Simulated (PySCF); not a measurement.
An unknown is described by computed data only.

Formula: C5H16Si2.

* Rotational structure: rotational constants A, B, C: 1.665, 1.034, 0.671 GHz [PBE0-D3(BJ)/def2-SVP]
* UV, first state: lowest singlet excitation: 7.47 eV (166 nm, f = 0.000) [TDDFT wB97X-D/def2-SVPD]
* NMR, other nuclei: isotropic shieldings of nuclei other than C and H, by class: 440 (1 Si), 449 (1 Si) ppm [GIAO HF/pcSseg-1]
* 1H NMR: chemical shifts (computed TMS as zero) by class: 3.72 (3 H), 3.59 (3 H), 1.21 (1 H), 1.11 (1 H), 1.05 (3 H), 0.90 (1 H), 0.66 (1 H), 0.58 (1 H), 0.31 (1 H), 0.24 (1 H) ppm [GIAO HF/pcSseg-1]
* Valence photoelectron: vertical ionisation energy: 9.60 eV [ΔSCF wB97X-D/def2-SVPD]
* 13C NMR: chemical shifts (computed TMS as zero) by class: 33.7 (1 C), 23.6 (1 C), 16.4 (1 C), 14.2 (1 C), 9.6 (1 C) ppm [GIAO HF/pcSseg-1]
* Triplet: lowest triplet excitation (Tamm–Dancoff): 7.18 eV [TDA wB97X-D/def2-SVPD]
* Dipole: 0.40 D [wB97X-D/def2-SVPD]
* UV, strongest line: among the 10 lowest singlet transitions: S5 at 8.44 eV (147 nm, f = 0.172) [TDDFT wB97X-D/def2-SVPD]

Gas-phase values; electronic properties from PySCF, density fitting. Levels stand in brackets. Isolated species at its PBE0-D3(BJ)/def2-SVP geometry (one conformer only). Each NMR value is the plain mean over a class of atoms that symmetry, rotation or inversion makes alike.

**Question.** What is the compound? Reason from the data.

**Answer.** Numbering: `[CH3:1][CH2:2][CH2:3][C@@H:4]([SiH3:5])[CH2:6][SiH3:7]`. Its formula, C5H16Si2, gives 0 degrees of unsaturation, so no ring and no π bond. 5 carbons fall into 5 classes; from least to most shielded: chain CH2 carbon [C3] (33.7 ppm), chain CH2 carbon [C2] (23.6 ppm), methyl carbon [C1] (16.4 ppm), sp3 carbon bound to silicon [C4] (14.2 ppm), sp3 carbon bound to silicon [C6] (9.6 ppm). Hydrogen classes from least to most shielded: 3 H on an SiH3 silicon, Si7 (3.72 ppm), 3 H on an SiH3 silicon, Si5 (3.59 ppm), 1 H on a chain CH2 carbon, C3 (1.21 ppm), 1 H on a chain CH2 carbon, C2 (1.11 ppm), 3 H on a methyl carbon, C1 (1.05 ppm), 1 H on a chain CH2 carbon, C2 (0.90 ppm), 1 H on a chain CH2 carbon, C3 (0.66 ppm), 1 H on an sp3 carbon bound to silicon, C6 (0.58 ppm), 1 H on an sp3 carbon bound to silicon, C6 (0.31 ppm), 1 H on an sp3 carbon bound to silicon, C4 (0.24 ppm). The other shieldings belong to: 440 ppm, SiH3 silicon [Si5]; 449 ppm, SiH3 silicon [Si7]. The first electron is taken from the HOMO, whose largest Löwdin shares are 0.25 on an sp3 carbon bound to silicon, 0.17 on an sp3 carbon bound to silicon, 0.17 on an SiH3 silicon and 0.12 on an SiH3 silicon. The optimised geometry has point group C1 and is an asymmetric top. Structure: `C([C@@H]([SiH3])C[SiH3])CC`. Computed isomers that give other values at the same levels: `CCCCC[SiH2][SiH3]` (13C chemical shifts (computed TMS as zero) by class: 36.4 (1 C), 26.5 (1 C), 24.1 (1 C), 16.3 (1 C), 8.0 (1 C) ppm); `CC(C)[Si@H](C)C[SiH3]` (13C chemical shifts (computed TMS as zero) by class: 18.0 (1 C), 16.0 (1 C), 7.8 (1 C), -6.0 (1 C), -12.6 (1 C) ppm); `CCC([SiH3])([SiH3])CC` (13C chemical shifts (computed TMS as zero) by class: 26.7 (2 C), 12.8 (2 C), 2.6 (1 C) ppm). The assignments are read from this structure; whether some other isomer fits the data as well wasn't checked. The mirror image fits equally.

The values belong to the conformer `[CH3:1][CH2:2][CH2:3][C@@H:4]([SiH3:5])[CH2:6][SiH3:7]`: C1–C2–C3–C4 176°, C2–C3–C4–Si5 58°, C3–C4–C6–Si7 59°.

Wall time of the runs with 23 atoms in the input: HF/pcSseg-1 NMR shielding (4 runs), 19 to 60 s each; TDDFT wB97X-D/def2-SVPD, 7.5 min; PBE0-D3(BJ)/def2-SVP geometry optimisation, 8.5 min. They ran on one thread of various Arm Neoverse and Intel Xeon processors. Each time covers all that its run computed. The hosts were shared with other jobs, which can slow a run.
